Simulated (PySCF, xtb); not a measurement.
Zr(Me)4 (C4H12Zr), SMILES [CH3][Zr]([CH3])([CH3])[CH3], multiplicity 1.

Harmonic wavenumbers (cm⁻¹) from GFN2-xTB (xtb) at its own minimum, in rising order: 22, 55, 56, 58, 88, 88, 88, 101, 101, 400, 437, 437, 437, 476, 476, 476, 477, 477, 493, 493, 494, 1208, 1208, 1209, 1225, 1489, 1489, 1489, 1491, 1491, 1492, 1492, 1492, 2831, 2832, 2832, 2838, 2838, 2840, 2840, 2840, 2847, 2847, 2848, 2855.

**Question.** What does PBE-D3(BJ)/def2-SVP run with PySCF give at its own minimum? (The exact figures need the calculation; the answer reports its results.)

**Answer.** 50, 71, 72, 72, 132, 132, 132, 138, 138, 319, 319, 319, 422, 422, 422, 487, 488, 488, 535, 535, 535, 1094, 1094, 1094, 1100, 1343, 1343, 1343, 1349, 1349, 1349, 1349, 1349, 2928, 2928, 2928, 2934, 3028, 3028, 3028, 3033, 3033, 3033, 3035, 3035. Paired by order, the mean absolute difference is 97 cm⁻¹ and the zero-point energies are 81.6 and 82.0 kcal/mol.
